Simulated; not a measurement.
Results of a calculation; reference values are marked as such.
Po29+, 55 electrons, occupied as [Kr] 4d10 4f8.75 5f0.25 (fractional occupations, a model configuration).

Code: a radial shooting solver on a logarithmic mesh with Libxc functionals. Model: Dirac Kohn-Sham, LDA (Slater exchange, Perdew-Zunger correlation), spin-unpolarised, spherical densities, finite nucleus; open shells are shared between the two j in proportion to 2j + 1; Fermi nuclear charge, rms radius 5.5628 fm.

Energy parts (eV):
part                       energy
total                  -593785.67
kinetic                 698112.81
electron-nucleus      -1455646.05
Hartree                 173476.36
exchange-correlation     -9728.78

Orbitals (lengths in bohr, moments of r in powers of bohr; r(90%) holds 90 % of the orbital's charge):
| orbital | occ. | eigenvalue (eV) | <r> | r(90%) | small-component weight |
|---|---|---|---|---|---|
| 1s1/2 | 2 | -93910.96 | 0.01555 | 0.0286 | 1.03e-01 |
| 2s1/2 | 2 | -17706.41 | 0.06471 | 0.102 | 2.39e-02 |
| 2p1/2 | 2 | -17071.36 | 0.05292 | 0.0887 | 2.40e-02 |
| 2p3/2 | 4 | -14616.76 | 0.06208 | 0.101 | 2.10e-02 |
| 3s1/2 | 2 | -4996.440 | 0.1679 | 0.247 | 8.11e-03 |
| 3p1/2 | 2 | -4707.145 | 0.1584 | 0.239 | 8.07e-03 |
| 3p3/2 | 4 | -4153.168 | 0.1749 | 0.262 | 7.18e-03 |
| 3d3/2 | 4 | -3676.714 | 0.1516 | 0.236 | 7.07e-03 |
| 3d5/2 | 6 | -3559.475 | 0.1566 | 0.242 | 6.84e-03 |
| 4s1/2 | 2 | -1819.577 | 0.3609 | 0.515 | 3.00e-03 |
| 4p1/2 | 2 | -1692.133 | 0.3594 | 0.519 | 2.91e-03 |
| 4p3/2 | 4 | -1543.632 | 0.3900 | 0.561 | 2.60e-03 |
| 4d3/2 | 4 | -1335.497 | 0.3856 | 0.568 | 2.42e-03 |
| 4d5/2 | 6 | -1306.391 | 0.3946 | 0.580 | 2.35e-03 |
| 4f5/2 | 3.75 | -1038.983 | 0.3770 | 0.575 | 2.06e-03 |
| 4f7/2 | 5 | -1031.353 | 0.3810 | 0.580 | 2.03e-03 |
| 5s1/2 | 0 | -900.3695 | 0.6814 | 0.948 | 1.25e-03 |
| 5p1/2 | 0 | -845.4282 | 0.6948 | 0.972 | 1.20e-03 |
| 5p3/2 | 0 | -795.5582 | 0.7378 | 1.03 | 1.12e-03 |
| 5d3/2 | 0 | -706.9416 | 0.7649 | 1.08 | 1.03e-03 |
| 5d5/2 | 0 | -697.0223 | 0.7766 | 1.10 | 1.01e-03 |
| 5f5/2 | 0.107143 | -590.2200 | 0.8115 | 1.17 | 8.66e-04 |
| 5f7/2 | 0.142857 | -587.6020 | 0.8160 | 1.17 | 8.60e-04 |
| 6f5/2 | 0 | -388.8968 | 1.327 | 1.87 | 5.21e-04 |
| 6f7/2 | 0 | -387.5333 | 1.332 | 1.87 | 5.18e-04 |

The highest occupied level is 5f7/2 at -587.60 eV. The configuration is held as typed, so some empty levels lie below it. The density falls to 0.001 e/bohr^3 at r = 1.46 bohr. Summed over all electrons, <r^2> = 5.252 bohr^2, which gives a Langevin (diamagnetic) susceptibility term of -4.16 x 10^-6 cm^3/mol.

The run behind this took 0.28 s on one thread (processor not recorded).
